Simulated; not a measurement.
A barrier at the coupled-cluster level

Start structure (C$_{2}$H$_{9}$AlO, closed shell), relaxed at PBE0-D4/def2-TZVP:

```json
{"atom": "Al1", "x (Å)": "-0.9986", "y (Å)": "0.1417", "z (Å)": "0.9972"}
{"atom": "O2", "x (Å)": "0.1880", "y (Å)": "1.3052", "z (Å)": "0.6797"}
{"atom": "C3", "x (Å)": "0.3731", "y (Å)": "2.2083", "z (Å)": "-0.3692"}
{"atom": "H4", "x (Å)": "-0.8465", "y (Å)": "-0.6676", "z (Å)": "2.3420"}
{"atom": "H5", "x (Å)": "-2.2516", "y (Å)": "0.0560", "z (Å)": "0.0278"}
{"atom": "H6", "x (Å)": "0.9711", "y (Å)": "-1.1520", "z (Å)": "-0.1156"}
{"atom": "C7", "x (Å)": "0.4449", "y (Å)": "-2.0858", "z (Å)": "-0.3314"}
{"atom": "H8", "x (Å)": "1.2828", "y (Å)": "1.9622", "z (Å)": "-0.9289"}
{"atom": "H9", "x (Å)": "0.4888", "y (Å)": "3.2236", "z (Å)": "0.0248"}
{"atom": "H10", "x (Å)": "-0.4672", "y (Å)": "2.2136", "z (Å)": "-1.0762"}
{"atom": "H11", "x (Å)": "0.5897", "y (Å)": "-2.7837", "z (Å)": "0.4911"}
{"atom": "H12", "x (Å)": "-0.6259", "y (Å)": "-1.9208", "z (Å)": "-0.4880"}
{"atom": "H13", "x (Å)": "0.8515", "y (Å)": "-2.5006", "z (Å)": "-1.2534"}
```

The step: CH₅AlO ([CH3][O][AlH2]) + CH₄ → CH₅Al ([CH3][AlH2]) + CH₄O ([CH3][OH]) (still joined by a long Al–O bond); bonds formed: Al1–C7, O2–H6; bonds broken: H6–C7; bonds weakened to dative contacts: Al1–O2. Basis: def2-TZVPP and def2-QZVPP; cores frozen in the correlated methods. Extrapolation: Hartree–Fock as exp(−7.88 √X), correlation as X^−2.97. Energies below are by CCSD(T) at an estimated basis limit (MP2 extrapolated from triple and quadruple zeta, plus CCSD(T) − MP2 in triple zeta).

What are the electronic barrier and the energy of the step, from the start structure to the end structure? (An estimate is asked for; the value comes from the calculation.)

Computed: Barrier 141.3 kJ/mol; step energy 58.2 kJ/mol (uphill); reverse barrier, their difference, 83.1 kJ/mol. Barrier and step energy count from the start structure, the reverse barrier from the end structure.

The saddle point: One imaginary mode of 1259i cm⁻¹.
| pair | start (Å) | saddle (Å) | end (Å) |
| --- | --- | --- | --- |
| Al1–C7 | 2.97 | 2.13 | 1.97 |
| O2–H6 | 2.70 | 1.20 | 0.96 |
| Al1–O2 | 1.69 | 1.86 | 2.00 |
| H6–C7 | 1.09 | 1.47 | 3.06 |

Zero-point energy (harmonic, PBE0-D4): ZPE is 266.5 kJ/mol at the start and 259.0 kJ/mol at the saddle, so the barrier goes from 141.3 to 133.8 kJ/mol.

No T1 diagnostic of these runs exceeds 0.012.

Labels in which every atom is bracketed show which atoms are joined, not bond orders.

For scale, one of the runs: CCSD(T)/def2-TZVPP, 261 basis functions, launched by `dft run in.yaml --threads 4 --pin off --events-out ev --progress --plain --max-ram 9574MiB`. Hardware: 4 CPU threads of an Arm Neoverse N1, shared host. Wall time 3.3 min; peak host memory 6.1 GiB.
